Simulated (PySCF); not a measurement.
Cost against size for one kind of job: GIAO PBE0/pcSseg-1 NMR shielding, non-relativistic, gas phase (PySCF 2.14.0, density-fitted response routines); work: shieldings, charges and field gradients. Hardware: Arm Neoverse N1, one thread, on a shared host. Times come from a shared host and carry two figures at best. Peak memory is the resident size of the whole Python process, interpreter and libraries included.

| species (SMILES) | atoms | electrons | basis functions | SCF cycles | wall time | peak memory |
| --- | --- | --- | --- | --- | --- | --- |
| C/C=C/[CH2][AlH2-][NH3+] | 18 | 56 | 169 | 14 | 40 s | 0.77 GiB |
| [SiH3]OC[C@H]([SiH3])Br | 15 | 92 | 185 | 11 | 51 s | 0.78 GiB |
| COC[SiH2][SiH2]Br | 15 | 92 | 185 | 11 | 50 s | 0.98 GiB |
| C/C(=C\F)CC[SeH] | 16 | 82 | 188 | 12 | ? | ? |
| FCCCC[SiH](F)F | 17 | 74 | 188 | 12 | ? | ? |
| C=C(CB(Cl)Cl)SC | 15 | 86 | 192 | 14 | 52 s | 0.84 GiB |
| CC/C=C/SB(Cl)Cl | 15 | 86 | 192 | 14 | 57 s | 0.79 GiB |

Estimate the withheld figures.

`C/C(=C\F)CC[SeH]`: 54 s, 0.85 GiB; `FCCCC[SiH](F)F`: 47 s, 0.77 GiB.
